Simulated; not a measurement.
Correlation energies from several functionals, in hartree. Species: Al3+ [Ne]; Mc [Rn] 5f14 6d10 7s2 7p3; Br2+ [Ar] 3d10 4s2 4p3; Os3+ [Xe] 4f14 5d5. Method: non-relativistic Kohn-Sham, PBE, spin-polarised, spherical densities, point nucleus; computed with a radial shooting solver on a logarithmic mesh with Libxc functionals. Every spin shell is full or empty, so the densities are truly spherical. Functionals are evaluated on that one density, not self-consistently.

functional      Al3+       Mc     Br2+     Os3+
PW92        -0.84882  -12.518  -3.0374  -7.6545
PZ          -0.84595  -12.535  -3.0315  -7.6538
PBE         -0.38267  -7.6186  -1.6090  -4.4717
LYP         -0.42118  -6.3906  -1.6039  -3.9629
P86         -0.43152  -8.5161  -1.8308  -5.0197
AM05        -0.76592  -11.885  -2.8080  -7.2119
OP (B88)    -0.42416  -6.3060  -1.5432  -3.8815
TPSS        -0.38603  -7.6107  -1.6123  -4.4674
revTPSS     -0.39520  -7.6634  -1.6358  -4.5029
r2SCAN      -0.37547  -7.6711  -1.6274  -4.5184
B95         -0.45319  -9.5406  -1.9432  -5.5514
Tao-Mo      -0.34649  -7.4853  -1.5377  -4.3685

Timing: 4 timed runs behind this took 0.1 to 0.36 s of wall time each, on one thread (processor not recorded).
